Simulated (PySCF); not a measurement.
Species: 2-bromo-1,1,1,2-tetrafluoroethane, C2HBrF4.
SMILES: `F[C@H](Br)C(F)(F)F`

Torsions of this conformer, `[F:1][C@H:2]([Br:3])[C:4]([F:5])([F:6])[F:7]`: F1–C2–C4–F5 61°.

The closed-shell ground state was solved at several levels (PySCF, density fitting, gas phase). Isolated species at its PBE0-D3(BJ)/def2-SVP geometry, gas phase. Relativistic effects, spin–orbit coupling among them, are left out although an element past zinc is present.

```csv
level,basis functions,HOMO (eV),LUMO (eV),gap (eV),dipole (D)
B3LYP/def2-SVPD,181,-8.66,-1.29,7.37,1.40
B3LYP/pcJ-1 (pcSseg-1 on Br),213,-8.55,-0.95,7.60,1.41
```

What might PBE0/pcSseg-1 (148 basis functions) give for the same quantities?

HOMO -8.87 eV, LUMO -0.71 eV, gap 8.16 eV, dipole 1.40 D.

Over all these levels, which gives the widest orbital gap and which the narrowest?

PBE0/pcSseg-1 (global hybrid, 25 % exact exchange) has the widest, 8.16 eV, and B3LYP/def2-SVPD (global hybrid, 20 % exact exchange) the narrowest, 7.37 eV. Functional and basis both differ between the two, so the spread mixes both effects.

How far do the dipole and the HOMO energy spread over the levels?

The dipole runs from 1.40 to 1.41 D (mean 1.40 D) and the HOMO from -8.87 to -8.55 eV.

Run times: 3 timed runs behind this (inputs of 8 atoms) took 22 to 84 s of wall time each, on one thread (processor not recorded). For example: PBE0/pcSseg-1 NMR shielding, 22 s; TDDFT B3LYP/def2-SVPD, 40 s. This isn't a like-for-like benchmark.
